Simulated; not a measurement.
Kinetic energies: the exact non-interacting value of the Kohn-Sham orbitals and orbital-free approximations, in hartree. Species: Cd [Kr] 4d10 5s2; Br32+ [He] 2s1; Re+ [Xe] 4f14 5d5 6s1. Calculated with a radial shooting solver on a logarithmic mesh with Libxc functionals: non-relativistic Kohn-Sham, exchange-only B88, spin-polarised, spherical densities, point nucleus. Every spin shell is full or empty, so the densities are truly spherical. Functionals are evaluated on that one density, not self-consistently.

functional,Cd,Br32+,Re+
exact,5465.19,1342.58,15784.8
Thomas-Fermi,5172.7,1208.9,15035
von Weizsacker,2301.3,1241.5,5715.0
TF + vW,7474.0,2450.4,20750
TF + vW/9,5428.4,1346.8,15670
TF + vW/5,5633.0,1457.2,16178
LC94,5469.3,1344.2,15782
revAPBEK,5482.4,1354.4,15809
Perdew 92,5428.9,1347.1,15672
Thakkar,5435.1,1346.5,15660
LKT,6530.2,2073.2,18355

Timing: 3 timed runs behind this needed 0.11 to 0.41 s of wall time each, on one thread (processor not recorded).
